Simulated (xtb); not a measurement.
xtb input (GFN2-xTB):

```bash
xtb mol.xyz --gfn 2 --ohess tight --chrg 0 --uhf 1
```
mol.xyz:
```
3

Se    -1.87456168    -0.77154339    -0.30533484
Se     0.37026506    -0.71527680     0.37189690
I      1.54923359     1.50306400    -0.13554874
```

Output:

```
           -------------------------------------------------
          |                Calculation Setup                |
           -------------------------------------------------

           -------------------------------------------------
          |                 G F N 2 - x T B                 |
           -------------------------------------------------

        Reference                      10.1021/acs.jctc.8b01176
      * Hamiltonian:
        H0-scaling (s, p, d)           1.850000    2.230000    2.230000
        zeta-weighting                 0.500000
      * Dispersion:
        s8                             2.700000
        a1                             0.520000
        a2                             5.000000
        s9                             5.000000
      * Repulsion:
        kExp                           1.500000    1.000000
        rExp                           1.000000
      * Coulomb:
        alpha                          2.000000
        third order                    shell-resolved
        anisotropic                    true
        a3                             3.000000
        a5                             4.000000
        cn-shift                       1.200000
        cn-exp                         4.000000
        max-rad                        5.000000

          ...................................................
          :                      SETUP                      :
          :.................................................:
          :  # basis functions                  30          :
          :  # atomic orbitals                  27          :
          :  # shells                            9          :
          :  # electrons                        19          :
          :  max. iterations                   250          :
          :  Hamiltonian                  GFN2-xTB          :
          :  restarted?                      false          :
          :  GBSA solvation                  false          :
          :  PC potential                    false          :
          :  electronic temp.          300.0000000     K    :
          :  accuracy                    1.0000000          :
          :  -> integral cutoff          0.2500000E+02      :
          :  -> integral neglect         0.1000000E-07      :
          :  -> SCF convergence          0.1000000E-05 Eh   :
          :  -> wf. convergence          0.1000000E-03 e    :
          :  Broyden damping             0.4000000          :
          :  net charge                          0          :
          :  unpaired electrons                  1          :
          ...................................................

 iter      E             dE          RMSdq      gap      omega  full diag
   1    -10.2019742 -0.102020E+02  0.133E+01    2.02       0.0  T
   2    -10.2103592 -0.838500E-02  0.881E+00    1.60       1.0  T
   3    -10.2078385  0.252077E-02  0.452E+00    1.95       1.0  T
   4    -10.2196060 -0.117675E-01  0.144E+00    1.75       1.0  T
   5    -10.2198315 -0.225590E-03  0.122E+00    1.78       1.0  T
   6    -10.2200699 -0.238357E-03  0.765E-01    1.78       1.0  T
[...]
molecular quadrupole (traceless):
                xx          xy          yy          xz          yz          zz
 q only:       -0.620      -0.547       0.272      -0.093      -0.146       0.348
  q+dip:       -2.592      -8.199      -2.937       0.661       0.969       5.530
   full:       -2.611      -7.226      -2.469       0.389       0.939       5.080

           -------------------------------------------------
          |                Geometry Summary                 |
           -------------------------------------------------

      molecular mass/u    :      284.8232490
   center of mass at/Å    :        0.2555198       0.2511022      -0.0449366
  moments of inertia/u·Å² :        0.1022301E+03   0.7492570E+03   0.8514870E+03
rotational constants/cm⁻¹ :        0.1648990E+00   0.2249913E-01   0.1979787E-01

 * 2 selected distances

     #   Z          #   Z                                           value/Å
     1  34 Se       2  34 Se                                      2.1838484 (min)
     2  34 Se       3  53 I                                       2.5395187 (max)

 * 2 distinct bonds (by element types)

   Z      Z             #   av. dist./Å        max./Å        min./Å
  34 Se  34 Se          1     2.1838484     2.1838484     2.1838484
  34 Se  53 I           1     2.5395187     2.5395187     2.5395187

           -------------------------------------------------
          |               Frequency Printout                |
           -------------------------------------------------
 projected vibrational frequencies (cm⁻¹)
eigval :       -0.00    -0.00    -0.00    -0.00     0.00     0.00
eigval :       93.82   224.31   325.14
 reduced masses (amu)
   1:124.65   2:105.27   3: 84.82   4: 83.91   5: 97.32   6: 89.17   7: 94.59   8: 95.64
   9: 79.11
 IR intensities (km·mol⁻¹)
   1:  0.86   2:  0.15   3:  1.05   4:  0.50   5:  0.04   6:  1.39   7:  3.59   8:  7.08
   9: 14.92
 Raman intensities (Ä⁴*amu⁻¹)
   1:  0.00   2:  0.00   3:  0.00   4:  0.00   5:  0.00   6:  0.00   7:  0.00   8:  0.00
   9:  0.00
 output can be read by thermo (or use thermo option).
 writing <g98.out> molden fake output.
 recommended (thermochemical) frequency scaling factor: 1.0
           -------------------------------------------------
          |             Thermodynamic Functions             |
           -------------------------------------------------

cs  symmetry found (for desy threshold:  0.10E+00) used in thermo

          ...................................................
          :                      SETUP                      :
          :.................................................:
          :  # frequencies                           3      :
          :  # imaginary freq.                       0      :
          :  linear?                             false      :
          :  only rotor calc.                    false      :
          :  symmetry                               cs      :
          :  rotational number                       1      :
          :  scaling factor                  1.0000000      :
          :  rotor cutoff                   50.0000000 cm⁻¹ :
Note: The following floating-point exceptions are signalling: IEEE_DENORMAL
normal termination of xtb
          :  imag. cutoff                  -20.0000000 cm⁻¹ :
          :.................................................:

    mode    ω/cm⁻¹     T·S(HO)/kcal·mol⁻¹    T·S(FR)/kcal·mol⁻¹   T·S(vib)
   ------------------------------------------------------------------------
       1     93.82    -1.06704 ( 92.53%)    -0.87003 (  7.47%)    -1.05233
       2    224.31    -0.57364 ( 99.75%)    -0.61184 (  0.25%)    -0.57373
   ------------------------------------------------------------------------

   temp. (K)  partition function   enthalpy   heat capacity  entropy
                                   cal/mol     cal/K/mol   cal/K/mol   J/K/mol
 298.15  VIB   5.25                 1041.558      5.309      6.738
         ROT  0.617E+06              888.752      2.981     29.476
         INT  0.324E+07             1930.310      8.290     36.214
         TR   0.465E+28             1481.254      4.968     42.819
         TOT                        3411.5639    13.2580    79.0330   330.6740

       T/K    H(0)-H(T)+PV         H(T)/Eh          T*S/Eh         G(T)/Eh
   ------------------------------------------------------------------------
    298.15    0.543667E-02    0.690216E-02    0.375511E-01   -0.306490E-01
   ------------------------------------------------------------------------

         :::::::::::::::::::::::::::::::::::::::::::::::::::::
         ::                  THERMODYNAMIC                  ::
         :::::::::::::::::::::::::::::::::::::::::::::::::::::
         :: total free energy         -10.253991645820 Eh   ::
         ::.................................................::
         :: total energy              -10.223342683486 Eh   ::
         :: zero point energy           0.001465482898 Eh   ::
         :: G(RRHO) w/o ZPVE           -0.032114445232 Eh   ::
         :: G(RRHO) contrib.           -0.030648962334 Eh   ::
         :::::::::::::::::::::::::::::::::::::::::::::::::::::

optimized geometry written to: xtbopt.xyz

           -------------------------------------------------
          | TOTAL ENERGY              -10.223342683486 Eh   |
          | TOTAL ENTHALPY            -10.216440527389 Eh   |
          | TOTAL FREE ENERGY         -10.253991645820 Eh   |
          | GRADIENT NORM               0.000242908180 Eh/α |
          | HOMO-LUMO GAP               1.912238486720 eV   |
           -------------------------------------------------

------------------------------------------------------------------------
------------------------------------------------------------------------
 total:
 SCF:
 ANC optimizer:
 analytical hessian:
```
